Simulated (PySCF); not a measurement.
C2H, charge -1. Atoms are numbered in the order given.

```xyz
3

C      0.0000     0.0000     0.7560
C      0.0000     0.0000    -0.4938
H      0.0000     0.0000    -1.5731
```
Charge -1, spin multiplicity 1.

Geometry optimised at PBE-D3(BJ)/def2-TZVPD.

Method: M06-2X/def2-TZVPD (PySCF).

Mulliken values depend strongly on the basis, most of all with diffuse functions as here. ESP charges are fitted to the potential on shells at 1.4 to 2.0 van der Waals radii. Atomic charges (e):

```csv
atom,Mulliken,IAO,meta-Löwdin,ESP fit
C1,-0.96,-0.59,-0.58,…
C2,-0.16,-0.52,-0.50,…
H3,0.12,0.11,0.08,…
```

What belongs in the gaps? (The exact figures need the calculation; the answer reports its results.)


- C1, ESP fit: -0.86
- C2, ESP fit: -0.25
- H3, ESP fit: 0.11
